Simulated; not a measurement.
Reaction (silylene formation by 1,1-elimination): `C[SiH2][SbH][SH]` → `[CH3][SbH][SH]` + `[SiH2]`

Gas-phase electronic energies from the program, PBE0-D4/def2-TZVP geometries. CCSD(T)/CBS is the MP2 limit (def2-TZVPP, def2-QZVPP) plus CCSD(T) − MP2 in def2-TZVPP, frozen cores. This one scheme is used for every species. DFT in def2-TZVPP. B3LYP here is the variant with VWN-RPA as its local correlation; programs differ in this. HSE06 is defined as in plane-wave codes. def2 core potentials past Kr. For Sb outer-core shells are correlated without core-valence functions, which leaves a few kJ/mol of doubt a bond. One conformer a species, not always the lowest.

| level | ΔE (kcal/mol) | difference from CCSD(T)/CBS |
| --- | --- | --- |
| LDA (SPW92) | 78.2 | 9.4 |
| PBE-D4 | 71.7 | 2.9 |
| revPBE-D4 | 69.9 | 1.1 |
| BLYP-D4 | 65.5 | -3.3 |
| B97M-V | 67.5 | -1.3 |
| B3LYP-D4 | 68.2 | -0.6 |
| r2SCANh-D4 | 74.9 | 6.1 |
| HSE06-D4 | 73.7 | 4.9 |
| BHLYP-D4 | 70.6 | 1.8 |
| CAM-B3LYP-D4 | 69.2 | 0.4 |
| ωB97X-V | 71.0 | 2.2 |
| ωB97M-V | 67.8 | -1.0 |
| PBE-QIDH | 73.6 | 4.8 |
| PBE | 69.2 | 0.4 |
| BLYP | 60.7 | -8.1 |
| r2SCAN | 73.9 | 5.1 |
| PBE0 | 71.5 | 2.7 |
| B3LYP | 64.2 | -4.6 |
| r2SCANh | 74.1 | 5.3 |
| r2SCAN0 | 74.5 | 5.7 |
| HSE06 | 71.6 | 2.8 |
| BHLYP | 66.8 | -2.0 |
| CAM-B3LYP | 66.8 | -2.0 |
| LC-ωPBE | 73.3 | 4.5 |
| RPA@PBE/def2-TZVPP | 60.7 | -8.1 |
| HF/def2-SVP | 63.5 | -5.3 |
| MP2/def2-SVP | 70.8 | 2.0 |
| CCSD/def2-SVP | 64.9 | -3.9 |
| CCSD(T)/def2-SVP | 65.8 | -3.0 |
| HF/def2-TZVPP | 62.3 | -6.5 |
| MP2/def2-TZVPP | 71.5 | 2.7 |
| SCS-MP2/def2-TZVPP | 67.5 | -1.3 |
| CCSD/def2-TZVPP | 65.1 | -3.7 |
| CCSD(T)/def2-TZVPP | 66.3 | -2.5 |
| HF/def2-QZVPP | 62.3 | -6.5 |
| MP2/def2-QZVPP | 72.9 | 4.1 |
| SCS-MP2/def2-QZVPP | 68.9 | 0.1 |
| HF/CBS(def2) | 62.3 | -6.5 |
| MP2/CBS(def2) | 74.0 | 5.2 |
| CCSD/CBS(def2) | 67.6 | -1.2 |
| CCSD(T)/CBS | 68.8 | 0 |

Largest T1 diagnostic among the species: 0.014.

From PBE to PBE0 (25 % exact exchange), in def2-TZVPP and without D4, ΔE moves by +2.3 kcal/mol. The D4 term adds +4.0 kcal/mol with B3LYP and +2.2 kcal/mol with PBE0; it sums over pairs of atoms, weighted by their polarisabilities, and B3LYP, whose exchange is more repulsive, gets the larger term. In def2-TZVPP, CCSD(T) changes the Hartree–Fock value by +4.0 kcal/mol (the triples alone add +1.2 kcal/mol) and MP2 changes it by +9.1 kcal/mol.

CCSD(T)/CBS has its own doubt, a few kJ/mol and more with outer-core shells, so smaller differences from it don't rank the levels.

Wall-clock times of runs on species here (3 to 11 atoms): revPBE-D4/def2-TZVPP single point (3 runs), 0.2 to 2.5 s each on 2 to 4 threads; CCSD(T)/def2-QZVPP single point, 2.1 s on 2 threads; CAM-B3LYP-D4/def2-TZVPP single point (3 runs), 0.3 to 3.9 s each on 2 to 4 threads; CCSD(T)/def2-SVP single point (3 runs), 0.15 to 4 s each on 2 to 4 threads; MP2/def2-QZVPP single point (2 runs), 15 to 21 s each on 2 to 4 threads; PBE0-D4/def2-TZVP vibrational analysis (3 runs), 0.9 s to 2.2 min each on 2 to 4 threads. They ran on Arm Neoverse V1 or Intel Xeon 6975P-C (where recorded). Some hosts were shared with other jobs. The program was a development build.
